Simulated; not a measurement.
A set of 12 reactions (substitution), with CCSD(T)/CBS values in kJ/mol:

```tsv
reaction	ΔE
`CSC(=N)N` + `O[SiH3]` → `N=C(N)O[SiH3]` + CH₃SH	5.5
`CC1=C(O)CC1` + H–F → `CC1=C(F)CC1` + H₂O	9.9
`CC[N](C)[GaH][CH3]` + `C=CS` → `C=CSCC` + `C[NH][GaH][CH3]`	-25.9
`CO[SiH2][AlH2]` + `FCS` → `CSCF` + `O[SiH2][AlH2]`	-53.0
`CC[CH](C)[AlH2]` + H–F → `C[CH](F)[AlH2]` + `CC`	53.2
`C[SiH2]CSS` + `C=N` → `C=NC[SiH2]C` + `SS`	22.4
`[CH3][Sn]([OH])([Cl])[Cl]` + `SB(Cl)Cl` → `CSB(Cl)Cl` + `[OH][SnH]([Cl])[Cl]`	53.2
`CC(=O)OB(F)F` + `C[SiH2]O` → `C[SiH2]OC(C)=O` + `OB(F)F`	-39.2
`F[CH]([AlH2])[SiH3]` + `O=CO` → `O=COC(F)[SiH3]` + `[AlH3]`	54.4
`CNCC(F)(F)F` + `[OH][Hf]([F])([F])[F]` → `FC(F)(F)C[O][Hf]([F])([F])[F]` + CH₃NH₂	27.1
`COB(O)S` + `[CH3][In]([OH])[Cl]` → `C[O][In]([CH3])[Cl]` + `OB(O)S`	7.0
`O=CC[SiH](O)Cl` + `CC(N)O` → `CC(O)NC=O` + `C[SiH](O)Cl`	-50.7
```

Gas-phase electronic energies from the program, PBE0-D4/def2-TZVP geometries. CBS: MP2 limit from def2 TZ/QZ plus the TZ coupled-cluster correction, frozen cores. This one scheme is used for every species. Functionals use def2-TZVPP. B3LYP here is the variant with VWN-RPA as its local correlation; programs differ in this. def2 core potentials past Kr. For Ga, Hf, In, Sn outer-core shells are correlated without core-valence functions, which leaves a few kJ/mol of doubt a bond. Scalar relativity is left out up to krypton. One conformer a species, not always the lowest.

Give the mean, mean absolute and largest difference (level minus CCSD(T)/CBS, kJ/mol) for: PBE-D4, PBE0-D4, B3LYP-D4, ωB97X-V, B2PLYP, PBE, PBE0, B3LYP, HF/def2-TZVPP, SCS-MP2/def2-TZVPP, CCSD(T)/def2-TZVPP, MP2/def2-QZVPP, SCS-MP2/def2-QZVPP, MP2/CBS(def2). (Estimate.)

Computed: 
```json
{"level": "PBE-D4", "mean": "-3.0", "mean absolute": "4.5", "largest": "-13.6"}
{"level": "PBE0-D4", "mean": "-2.7", "mean absolute": "3.4", "largest": "-9.6"}
{"level": "B3LYP-D4", "mean": "-4.0", "mean absolute": "5.5", "largest": "-20.6"}
{"level": "ωB97X-V", "mean": "-4.3", "mean absolute": "5.6", "largest": "-17.3"}
{"level": "B2PLYP", "mean": "-3.9", "mean absolute": "4.9", "largest": "-20.4"}
{"level": "PBE", "mean": "-4.5", "mean absolute": "6.1", "largest": "-23.2"}
{"level": "PBE0", "mean": "-4.1", "mean absolute": "5.0", "largest": "-15.9"}
{"level": "B3LYP", "mean": "-6.4", "mean absolute": "8.2", "largest": "-35.7"}
{"level": "HF/def2-TZVPP", "mean": "-8.8", "mean absolute": "11.9", "largest": "-37.5"}
{"level": "SCS-MP2/def2-TZVPP", "mean": "-0.8", "mean absolute": "2.2", "largest": "-5.8"}
{"level": "CCSD(T)/def2-TZVPP", "mean": "-1.0", "mean absolute": "2.6", "largest": "-5.5"}
{"level": "MP2/def2-QZVPP", "mean": "1.9", "mean absolute": "3.8", "largest": "12.0"}
{"level": "SCS-MP2/def2-QZVPP", "mean": "-0.3", "mean absolute": "1.0", "largest": "-2.5"}
{"level": "MP2/CBS(def2)", "mean": "2.3", "mean absolute": "4.9", "largest": "12.9"}
```

The largest T1 diagnostic in the set is 0.016, for `O=CO` (customary mark 0.02).

CCSD(T)/CBS is a level of theory with its own doubt, and the functionals carry their triple-zeta basis error, so these figures describe this set and don't rank the functionals.

Wall-clock times of runs on species here (2 to 18 atoms): PBE-D4/def2-TZVPP single point (47 runs), 0.2 to 12 s each on 2 to 4 threads, plus one NVIDIA H100 GPU for 5 of the runs; B3LYP-D4/def2-TZVPP single point (47 runs), 0.25 to 17 s each on 2 to 4 threads, plus one NVIDIA H100 GPU for 5 of the runs; wB97X-V/def2-TZVPP single point (47 runs), 0.4 to 14 s each on 2 to 4 threads, plus one NVIDIA H100 GPU for 5 of the runs; CCSD(T)/def2-QZVPP single point (13 runs), 0.75 s to 8 min each on 2 to 4 threads, plus one NVIDIA H100 GPU for 3 of the runs; PBE0-D4/def2-TZVP relaxation (47 runs), 0.76 s to 3.8 min each on 2 to 4 threads, plus one NVIDIA H100 GPU for 6 of the runs; PBE0-D4/def2-TZVP vibrational analysis (34 runs), 0.8 s to 3.5 min each on 2 to 4 threads, plus one NVIDIA H100 GPU for 2 of the runs. They ran on various AMD EPYC, Arm Neoverse and Intel Xeon processors (where recorded). Some hosts and some GPUs were shared, and the program was a development build.
